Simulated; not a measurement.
One change: `B[CH2][Zn][CH3]` becomes `B[CH2][Zn][AlH][SiH3]`.

PBE0-D4/def2-TZVP geometries, multiplicity 1. Each molecule was computed in one conformer, which needn't be the lowest.

Scalar relativity is left out up to krypton.

```csv
property,`B[CH2][Zn][CH3]`
size of the dipole moment (ωB97M-V/def2-TZVPP) / D,1.95
HOMO–LUMO gap (ωB97M-V/def2-TZVPP) / eV,10.16
HOMO–LUMO gap (PBE/def2-TZVPP) / eV,4.45
LUMO energy (PBE/def2-TZVPP) / eV,-1.99
HOMO energy (PBE0/def2-TZVPP) / eV,-7.48
LUMO energy (PBE0/def2-TZVPP) / eV,-1.12
```

**Question.** Give the same properties after the change, and the shifts. (Best estimate.)

**Answer.** Computed: 
```tsv
property	`B[CH2][Zn][AlH][SiH3]`	shift
size of the dipole moment (ωB97M-V/def2-TZVPP) / D	1.66	-0.29
HOMO–LUMO gap (ωB97M-V/def2-TZVPP) / eV	7.41	-2.75
HOMO–LUMO gap (PBE/def2-TZVPP) / eV	2.27	-2.18
LUMO energy (PBE/def2-TZVPP) / eV	-3.54	-1.55
HOMO energy (PBE0/def2-TZVPP) / eV	-6.68	0.80
LUMO energy (PBE0/def2-TZVPP) / eV	-2.80	-1.68
```

With PBE0 the HOMO rises by 0.80 eV and the LUMO falls by 1.68 eV, so the gap narrows by about 2.48 eV. PBE moves the HOMO by 0.62 eV and ωB97M-V by 1.06 eV. Dipoles are sizes alone; their direction can turn.

Positive LUMOs are unbound, so they and the gaps depend on the basis.

Wall-clock times of runs on species here (11 to 13 atoms): PBE0-D4/def2-TZVPP single point (2 runs), 2.3 to 2.4 s each on 2 to 4 threads, plus one NVIDIA H100 GPU for one of the runs; PBE0-D4/def2-TZVP vibrational analysis, 73 s on one NVIDIA H100 GPU, with 2 threads. They ran on AMD EPYC 7R13 or Intel Xeon Platinum 8488C. The hosts and some GPUs were shared, and the program was a development build.
